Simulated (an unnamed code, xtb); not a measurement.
Species: sum formula HSO, charge 0, multiplicity 2. It need not be the lowest isomer of its formula. SMILES: O[S]

Atoms: O1, S2, H3. Bonds: O1-S2, O1-H3.

Optimised bond lengths (Å) and angles (degrees) at several levels: GFN-FF with xtb; GFN1-xTB with xtb; HF/def2-TZVP with the unnamed code; r2SCAN/def2-TZVP with the unnamed code; PBE0/def2-TZVP with the unnamed code.

```csv
coordinate,GFN-FF,GFN1-xTB,HF/def2-TZVP,r2SCAN/def2-TZVP,PBE0/def2-TZVP
O1-S2,1.485,1.650,1.601,___,1.625
O1-H3,0.978,0.967,0.944,___,0.966
S2-O1-H3,106.6,111.8,111.0,___,108.8
```

**Question.** Fill in the missing entries.

**Answer.** 
- O1-S2, r2SCAN/def2-TZVP: 1.639
- O1-H3, r2SCAN/def2-TZVP: 0.969
- S2-O1-H3, r2SCAN/def2-TZVP: 108.0
